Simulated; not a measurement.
Species: Ho V. Configuration: [Xe] 4f(5/2: 6, 7/2: 2) 6p(1/2: 1, 3/2: 0) (not the ground configuration). Calculated with a radial shooting solver on a logarithmic mesh with Libxc functionals: Dirac Kohn-Sham, PBE, spin-unpolarised, spherical densities, finite nucleus; Fermi nuclear charge, rms radius 5.2022 fm.

Normalised radial functions P(r) = r R(r) (large component), r in bohr:

| r | 4d5/2 | 4f5/2 | 6p3/2 |
|---|---|---|---|
| 0.001589 | 0.0000 | 0.0000 | 0.0009 |
| 0.00185 | 0.0000 | 0.0000 | 0.0012 |
| 0.002136 | 0.0001 | 0.0000 | 0.0015 |
| 0.002487 | 0.0001 | 0.0000 | 0.0020 |
| 0.002895 | 0.0002 | 0.0000 | 0.0027 |
| 0.003371 | 0.0002 | 0.0000 | 0.0035 |
| 0.003924 | 0.0004 | 0.0000 | 0.0046 |
| 0.004532 | 0.0006 | 0.0000 | 0.0060 |
| 0.005276 | 0.0009 | 0.0000 | 0.0079 |
| 0.006142 | 0.0014 | 0.0000 | 0.0102 |
| 0.00715 | 0.0021 | 0.0000 | 0.0133 |
| 0.008258 | 0.0031 | 0.0000 | 0.0169 |
| 0.009613 | 0.0047 | 0.0000 | 0.0217 |
| 0.01119 | 0.0072 | 0.0001 | 0.0276 |
| 0.01303 | 0.0108 | 0.0001 | 0.0347 |
| 0.01517 | 0.0162 | 0.0002 | 0.0432 |
| 0.01752 | 0.0236 | 0.0004 | 0.0526 |
| 0.02039 | 0.0348 | 0.0007 | 0.0637 |
| 0.02374 | 0.0507 | 0.0011 | 0.0757 |
| 0.02764 | 0.0733 | 0.0019 | 0.0880 |
| 0.03192 | 0.1025 | 0.0031 | 0.0989 |
| 0.03716 | 0.1439 | 0.0052 | 0.1081 |
| 0.04326 | 0.1986 | 0.0087 | 0.1130 |
| 0.05036 | 0.2685 | 0.0142 | 0.1112 |
| 0.05862 | 0.3546 | 0.0229 | 0.0999 |
| 0.0677 | 0.4497 | 0.0355 | 0.0788 |
| 0.07882 | 0.5600 | 0.0555 | 0.0444 |
| 0.09176 | 0.6707 | 0.0851 | -0.0013 |
| 0.1068 | 0.7665 | 0.1275 | -0.0539 |
| 0.1234 | 0.8242 | 0.1828 | -0.1032 |
| 0.1436 | 0.8260 | 0.2605 | -0.1441 |
| 0.1672 | 0.7425 | 0.3604 | -0.1615 |
| 0.1946 | 0.5554 | 0.4824 | -0.1448 |
| 0.2266 | 0.2619 | 0.6232 | -0.0896 |
| 0.2617 | -0.0969 | 0.7666 | -0.0069 |
| 0.3046 | -0.5190 | 0.9166 | 0.0954 |
| 0.3546 | -0.9241 | 1.0497 | 0.1862 |
| 0.4129 | -1.2436 | 1.1485 | 0.2350 |
| 0.4768 | -1.4163 | 1.1963 | 0.2212 |
| 0.5551 | -1.4376 | 1.1904 | 0.1370 |
| 0.6462 | -1.3077 | 1.1279 | -0.0038 |
| 0.7523 | -1.0732 | 1.0182 | -0.1667 |
| 0.8758 | -0.7956 | 0.8762 | -0.3068 |
| 1.011 | -0.5441 | 0.7267 | -0.3793 |
| 1.177 | -0.3270 | 0.5673 | -0.3627 |
| 1.371 | -0.1739 | 0.4181 | -0.2415 |
| 1.596 | -0.0805 | 0.2884 | -0.0336 |
| 1.843 | -0.0337 | 0.1892 | 0.2044 |
| 2.146 | -0.0113 | 0.1116 | 0.4444 |
| 2.498 | -0.0031 | 0.0596 | 0.6180 |
| 2.908 | -0.0007 | 0.0284 | 0.6867 |
| 3.385 | -0.0001 | 0.0118 | 0.6407 |
| 3.909 | 0.0000 | 0.0044 | 0.5156 |
| 4.551 | 0.0000 | 0.0013 | 0.3493 |
| 5.298 | 0.0000 | 0.0003 | 0.1976 |
| 6.168 | 0.0000 | 0.0001 | 0.0911 |
| 7.123 | 0.0000 | 0.0000 | 0.0354 |
| 8.293 | 0.0000 | 0.0000 | 0.0102 |
| 9.654 | 0.0000 | 0.0000 | 0.0022 |

4d5/2: eigenvalue -224.20 eV, 1 radial node at r = 0.252 bohr, <r> = 0.593 bohr, 90 % of the charge inside 0.889 bohr. 4f5/2: eigenvalue -68.951 eV, 0 radial nodes, <r> = 0.710 bohr, 90 % of the charge inside 1.17 bohr. 6p3/2 (empty): eigenvalue -28.654 eV, 4 radial nodes at r = 0.0914, 0.264, 0.644, 1.63 bohr, <r> = 3.12 bohr, 90 % of the charge inside 4.38 bohr.

Cost: the run behind this needed 0.2 s of wall time on one thread (processor not recorded).
